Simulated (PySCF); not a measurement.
States of one metal complex from SC-NEVPT2 in the d shell, PySCF, above the ground state:

| 2S+1 | degeneracy | energy / cm⁻¹ | f (electric dipole) |
| --- | --- | --- | --- |
| 4 | 1 | 0 | – |
| 4 | 2 | 9341 | 9.5e-05 |
| 4 | 1 | 15458 | 0 |
| 2 | 1 | 16960 | – |
| 2 | 1 | 17477 | – |
| 2 | 2 | 18211 | – |
| 4 | 1 | 18240 | 0 |
| 2 | 1 | 18390 | – |
| 2 | 1 | 23489 | – |
| 2 | 2 | 23671 | – |
| 4 | 2 | 23725 | 1.1e-04 |
| 2 | 1 | 25313 | – |

Q: Which of these complexes, all computed at model or optimised geometries, gave the data?
A. [TcCl6]2- (d3, octahedral)
B. [CoF6]4- (d7, octahedral)
C. [CrF5]2- (d3, square pyramidal)
D. [Cr(NCH)4]3+ (d3, tetrahedral)

A: C. [CrF5]2- (d3, square pyramidal) has 4B1, then 4E at 9341, 4A2 at 15458 cm⁻¹ (NEVPT2). The others: [Cr(NCH)4]3+ (d3, tetrahedral) has 4T1, then 2E at 6933, 4T2 at 8818 cm⁻¹ (NEVPT2); [TcCl6]2- (d3, octahedral) has 4A2g, then 2Eg at 12170, 2T1g at 12590 cm⁻¹ (NEVPT2); [CoF6]4- (d7, octahedral) has 4A2g (from 4T1g), then 4Eg (from 4T1g) at 358, 4B2g (from 4T2g) at 5410 cm⁻¹ (NEVPT2).

The d shell alone is too small an active space for [TcCl6]2- (an active orbital has only 0.58 squared overlap with the free ion's shell): its levels, fitted parameters, g values and moments show what this model gives and aren't sound predictions.

On [CrF5]2-: NEVPT2 on the d shell alone tends to put d–d bands too high for such charged or covalently bound ions.

Run times: 4 timed runs behind this (inputs of 6 to 13 atoms) took 7.6 to 25 s of wall time each, on one thread of various AMD EPYC and Arm Neoverse processors. The hosts were shared with other jobs, which can slow a run.
